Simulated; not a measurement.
The curium ion Cm2+, configuration [Rn] 5f8.

All-electron calculation, scalar-relativistic Kohn-Sham, LDA (Slater exchange, VWN5 correlation), spin-polarised, spherical densities, finite nucleus; open shells are filled with parallel spins first (spin-orbit coupling, left out, can overturn this in heavy ions); Fermi nuclear charge, rms radius 5.8153 fm. Program: a radial shooting solver on a logarithmic mesh with Libxc functionals.

Energy parts (hartree):
| part | energy |
|---|---|
| total | -31183.7053 |
| kinetic | 37301.0458 |
| electron-nucleus | -79489.1734 |
| Hartree | 11499.2451 |
| exchange-correlation | -494.8227 |

Orbitals (lengths in bohr, moments of r in powers of bohr; <r^-3> diverges for s and p1/2; r(max) is where P^2 peaks; r(90%) holds 90 % of the orbital's charge):
orbital  occ.  eigenvalue (hartree)    r(max)  r(90%)  <r^-3>
1s up       1             -4726.619  0.007518  0.0238       -
1s down     1             -4726.619  0.007518  0.0238       -
2s up       1             -898.9604   0.04522  0.0841       -
2s down     1             -898.9590   0.04522  0.0841       -
2p up       3             -736.0992   0.03910  0.0830   57000
2p down     3             -736.0979   0.03910  0.0830   57000
3s up       1             -230.4253    0.1283   0.204       -
3s down     1             -230.4013    0.1283   0.204       -
3p up       3             -185.6593    0.1321   0.215   14060
3p down     3             -185.6343    0.1321   0.215   14060
3d up       5             -149.1647    0.1082   0.203    1501
3d down     5             -149.1445    0.1082   0.203    1502
4s up       1             -60.46848    0.2850   0.428       -
4s down     1             -60.45064    0.2851   0.428       -
4p up       3             -45.86105    0.3067   0.467    3783
4p down     3             -45.84450    0.3067   0.467    3782
4d up       5             -31.99620    0.3093   0.495   371.3
4d down     5             -31.97801    0.3093   0.495   371.3
4f up       7             -17.61511    0.2660   0.505   84.54
4f down     7             -17.58970    0.2661   0.505   84.55
5s up       1             -14.07555    0.5853   0.865       -
5s down     1             -13.99652    0.5846   0.864       -
5p up       3              -9.45402    0.6527   0.986   942.2
5p down     3              -9.35516    0.6516   0.983   949.0
5d up       5              -4.82561    0.7328    1.17   76.39
5d down     5              -4.70964    0.7309    1.17   77.05
5f up       7              -0.67105    0.9277    2.03   8.169
5f down     1              -0.55947    0.9275    2.15   7.864
6s up       1              -2.49458     1.236    1.92       -
6s down     1              -2.38486     1.239    1.94       -
6p up       3              -1.40819     1.492    2.44   146.1
6p down     3              -1.32626     1.507    2.49   138.6

The highest occupied level is 5f down at -15.224 eV. The electron density at the nucleus is 9.606e+06 e/bohr^3 (large components only). The spin density at the nucleus is -19.46 e/bohr^3 (1s 0.02, 2s -3.51, 3s -15.38, 4s 11.25, 5s -62.42, 6s 50.59). The density falls to 0.001 e/bohr^3 at r = 3.64 bohr. For comparison, the ionisation energy in NIST's Atomic Spectra Database is 20.1 eV (semi-empirical). In exact Kohn-Sham theory the highest level is minus the ionisation energy, but local and semilocal functionals leave it too shallow, through self-interaction and a potential that decays too fast; potentials with the right tail come closer. Summed over all electrons, <r^2> = 55.33 bohr^2, which gives a Langevin (diamagnetic) susceptibility term of -43.8 x 10^-6 cm^3/mol. Spin moment in Bohr magnetons: 6.

Run time: the calculation behind this took 0.33 s of wall time on one thread (processor not recorded).
